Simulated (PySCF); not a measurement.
ethynylcyclobutane (C6H8), SMILES C#CC1CCC1.

Geometry: B3LYP-D3(BJ)/def2-SVP.

Two levels are set side by side: TDDFT-PBE/def2-SVPD (PySCF) and TDDFT-PBE0/def2-SVPD (PySCF). Vertical, same geometry. The lowest singlet is HOMO→LUMO 57 %, HOMO−1→LUMO+1 43 % with PBE and HOMO−1→LUMO+1 70 % with the other functional; states are paired by order. Differences are taken from unrounded values.

```csv
quantity,TDDFT-PBE0
lowest singlet excitation (eV),6.39
lowest triplet excitation (TDA) (eV),5.17
first bright state (f over 0.05) (eV),7.35
its oscillator strength,0.05
```

Q: What does TDDFT-PBE give, and how far is it from TDDFT-PBE0? (An estimate is asked for; the answer gives what the named calculation found.)

A: 
| quantity | TDDFT-PBE | TDDFT-PBE minus TDDFT-PBE0 |
|---|---|---|
| lowest singlet excitation (eV) | 6.22 | -0.17 |
| lowest triplet excitation (TDA) (eV) | 5.22 | 0.05 |
| first bright state (f over 0.05) (eV) | 7.44 | 0.09 |
| its oscillator strength | 0.08 | 0.02 |

Rough cost on one machine, each run with all the roots and properties that it gave: TDDFT-PBE0 against TDDFT-PBE about 4 times.
